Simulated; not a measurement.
Bi, charge +1, triplet (a state made from the parent by changing its charge; the spin is typed, not shown lowest) (core potentials on Bi).

The program was given this input:
Input:
```yaml
crystal:
  periodic: [false, false, false]
  atoms:
    - {symbol: Bi, position_ang: [0.00000000, 0.00000000, 0.00000000]}
basis:
  gaussian:
    orbitals: def2-SV_P_.json
hamiltonian:
  xc: {name: SVWN5}
total_charge: 1
magnetization: {spin_polarized: true, initial_magnetization: 2}
```
The basis file holds def2-SV(P) in the JSON format of the Basis Set Exchange.

Question: Predict the total energy from the program with SVWN5/def2-SV(P).

Answer: -213.9952 Eh

Question: Give the number of basis functions at the level SVWN5/def2-SV(P).

Answer: 26

Question: Give the <S^2> at the level SVWN5/def2-SV(P).

Answer: 2.001
